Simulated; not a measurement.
All-electron atom: Fm31+ in [Xe] 4f14 5d1.

Calculated with a radial shooting solver on a logarithmic mesh with Libxc functionals: non-relativistic Kohn-Sham, PBE, spin-polarised, spherical densities, point nucleus; open shells are filled with parallel spins first (spin-orbit coupling, left out, can overturn this in heavy ions); relativity is left out, which matters for an element this heavy.

Energy parts (eV):
part                       energy
total                  -840163.09
kinetic                 840045.45
electron-nucleus      -1928788.24
Hartree                 261143.28
exchange-correlation    -12563.58

Orbitals (lengths in bohr, moments of r in powers of bohr; <r^-3> diverges for s and p1/2; r(max) is where P^2 peaks):
1s up: occ. 1; eigenvalue (eV) -120370.6; <r^4> 2.341e-07; <r> 0.01511; r(max) 0.01004
1s down: occ. 1; eigenvalue (eV) -120370.6; <r^4> 2.341e-07; <r> 0.01511; r(max) 0.01004
2s up: occ. 1; eigenvalue (eV) -21985.42; <r^4> 0.00003610; <r> 0.06304; r(max) 0.05418
2s down: occ. 1; eigenvalue (eV) -21984.98; <r^4> 0.00003610; <r> 0.06304; r(max) 0.05418
2p up: occ. 3; eigenvalue (eV) -21360.29; <r^4> 0.00002226; <r> 0.05311; <r^-3> 36520; r(max) 0.04189
2p down: occ. 3; eigenvalue (eV) -21359.95; <r^4> 0.00002226; <r> 0.05311; <r^-3> 36520; r(max) 0.04189
3s up: occ. 1; eigenvalue (eV) -6352.730; <r^4> 0.001124; <r> 0.1557; r(max) 0.1456
3s down: occ. 1; eigenvalue (eV) -6352.530; <r^4> 0.001124; <r> 0.1557; r(max) 0.1456
3p up: occ. 3; eigenvalue (eV) -6042.111; <r^4> 0.0009661; <r> 0.1474; <r^-3> 8445; r(max) 0.1361
3p down: occ. 3; eigenvalue (eV) -6041.921; <r^4> 0.0009660; <r> 0.1474; <r^-3> 8445; r(max) 0.1361
3d up: occ. 5; eigenvalue (eV) -5463.025; <r^4> 0.0006042; <r> 0.1272; <r^-3> 1552; r(max) 0.1057
3d down: occ. 5; eigenvalue (eV) -5462.734; <r^4> 0.0006042; <r> 0.1272; <r^-3> 1552; r(max) 0.1057
4s up: occ. 1; eigenvalue (eV) -2300.568; <r^4> 0.01972; <r> 0.3250; r(max) 0.3127
4s down: occ. 1; eigenvalue (eV) -2300.268; <r^4> 0.01971; <r> 0.3250; r(max) 0.3127
4p up: occ. 3; eigenvalue (eV) -2152.459; <r^4> 0.01978; <r> 0.3226; <r^-3> 2319; r(max) 0.3085
4p down: occ. 3; eigenvalue (eV) -2152.130; <r^4> 0.01976; <r> 0.3226; <r^-3> 2319; r(max) 0.3085
4d up: occ. 5; eigenvalue (eV) -1875.831; <r^4> 0.01926; <r> 0.3148; <r^-3> 398.1; r(max) 0.2943
4d down: occ. 5; eigenvalue (eV) -1875.428; <r^4> 0.01924; <r> 0.3147; <r^-3> 398.2; r(max) 0.2944
4f up: occ. 7; eigenvalue (eV) -1490.805; <r^4> 0.01646; <r> 0.2938; <r^-3> 108.8; r(max) 0.2443
4f down: occ. 7; eigenvalue (eV) -1490.402; <r^4> 0.01643; <r> 0.2937; <r^-3> 108.8; r(max) 0.2443
5s up: occ. 1; eigenvalue (eV) -1103.736; <r^4> 0.2280; <r> 0.6088; r(max) 0.6047
5s down: occ. 1; eigenvalue (eV) -1101.625; <r^4> 0.2280; <r> 0.6087; r(max) 0.6044
5p up: occ. 3; eigenvalue (eV) -1037.857; <r^4> 0.2472; <r> 0.6190; <r^-3> 748.9; r(max) 0.6133
5p down: occ. 3; eigenvalue (eV) -1035.743; <r^4> 0.2473; <r> 0.6189; <r^-3> 749.6; r(max) 0.6130
5d up: occ. 1; eigenvalue (eV) -918.0790; <r^4> 0.2897; <r> 0.6391; <r^-3> 122.8; r(max) 0.6292
5d down: occ. 0; eigenvalue (eV) -915.9814; <r^4> 0.2901; <r> 0.6391; <r^-3> 122.9; r(max) 0.6289

The highest occupied level is 5d up at -918.08 eV. Virial ratio -V/T = 2.00014. The density falls to 0.001 e/bohr^3 at r = 1.43 bohr.

Cost: the run behind this needed 0.19 s (wall time) on one thread (processor not recorded).
